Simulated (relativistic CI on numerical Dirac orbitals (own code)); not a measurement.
Calculated at this level of theory: Dirac-Coulomb-Breit CI, orbitals from a KLI potential per configuration, QED by a radiative potential, unscaled Slater integrals (own radial code, finite nucleus).

The strongest absorption lines from the ground level of an ion, among the configurations computed and to levels below about 330 eV (vacuum wavelength in Å, gf): 40.582 (2.9), 40.646 (12), 40.758 (18), 40.779 (8.6), 42.615 (0.43), 50.797 (2), 51.278 (0.74), 51.309 (1.5).

Q: Which ion is it?
A. Lv43+
B. Hs35+
C. Lv41+
D. Cn39+

A: A. Lv43+ has 73 electrons and the ground level 5s2.5p6.5d5 2D_5/2; the strongest line goes to 5s2.5p6.5d4.5f 2F°_7/2. The pattern of lines fixes the number of electrons, and along that sequence the line energies rise steadily with the charge (about as its square where n changes within one kind of shell, about linearly where n is kept but much faster in heavy ions where fine structure, which grows about as Z⁴, sets the gap, and irregularly where shells cross), which fixes Z. Configurations outside the model, such as inner-shell arrays, can give stronger lines. At this charge energies of transitions that change n are usually good to better than 1 %, and those within a shell (Δn = 0) to a few per cent.

LS names give the leading component of a level, which can be under half, so a name can repeat, a term be missing and a line seem to break the LS rules.

Cost: the calculation behind this took 1.1 s (wall time) on one thread of Arm Neoverse V2. The host was shared with other jobs.
